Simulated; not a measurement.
Starting geometry of a relaxation: [BCl2]+ (intended: bonds Cl1–B2, B2–Cl3), positions of Cl1 and B2 exchanged.

```xyz
3

Cl     0.0001    -0.0022     0.0000
B     -1.5715    -0.0475     0.0265
Cl     1.5714     0.0497    -0.0265
```
Charge +1, spin multiplicity 1.

Task: Does this structure survive relaxation with PBE/def2-TZVP, restricted, and what comes out?

Result: After 7 energy evaluations the energy has fallen by 4.91 eV and it keeps the bonding that the shown geometry already has, which is not the intended one. The end point (C∞v): minimum.

Final geometry:
```xyz
3

Cl    -0.1185    -0.0037     0.0020
B     -1.8852    -0.0585     0.0318
Cl     2.0037     0.0622    -0.0338
```

Another start of this set ends 6.27 eV lower at this level (the intended structure, bonds Cl1–B2, B2–Cl3; D∞h). Bonds are judged by distance (1.2 times the sum of covalent radii, 1.32 for bridging hydrogen, 1.5 where pieces are held stiffly; atoms across a flat four-ring of two O, N, S or halogen bridges, and doubly bridged s-block atoms, are not joined).
